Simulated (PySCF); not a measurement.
Values are calculated unless marked as measured or tabulated.
GeOF3

The system: GeOF3, a small molecule (built as: Ge site whose three back bonds go to F, F, F; end group O); neutral, doublet. The structure was relaxed in the gas phase by PBE0-D3(BJ)/def2-SVP. No frequency run checks that it is a minimum.

SMILES: [O][Ge]([F])([F])[F]

Coordinates in Å:
```
Ge1     0.002   -0.015   -0.006
F2      1.268   -1.153   -0.051
F3      0.625    1.560   -0.186
F4     -1.018   -0.357   -1.327
O5     -0.852   -0.071    1.549
```

EPR values by unrestricted B3LYP, IGLO-III on F O, def2-TZVP-core on Ge (-core: s and p functions uncontracted, three tight s functions added).

**Question.** Predict g and the largest hyperfine couplings. Where does the spin sit?

**Answer.** g = 2.0029, 2.0052, 2.0700. The spin sits on O5 (101 %, bonded to 1 Ge) by Mulliken populations.
```csv
atom,isotope,isotropic (MHz),"dipolar, principal values (MHz)"
O5,17O,-41.4,"-274.1, 135.5, 138.6"
F3,19F,4.2,"-33.7, -32.5, 66.2"
Ge1,73Ge,27.9,"-1.2, 0.3, 0.9"
F4,19F,-10.0,"-14.0, -2.5, 16.4"
F2,19F,-7.3,"-16.1, -9.3, 25.5"
```

**Question.** How do the isotropic couplings move with BHandHLYP?

**Answer.** O5 -41.4 to -65.4 MHz, F3 4.2 to 9.3 MHz, Ge1 27.9 to 29.9 MHz, F4 -10.0 to -10.6 MHz.

Hyperfine couplings lack scalar relativity, which matters from Cu on.

Run times: of two timed runs behind this (inputs of 5 atoms), the shorter needed 2.1 min of wall time and the longer 2.2 min, on one thread of Arm Neoverse N1. The hosts were shared with other jobs.
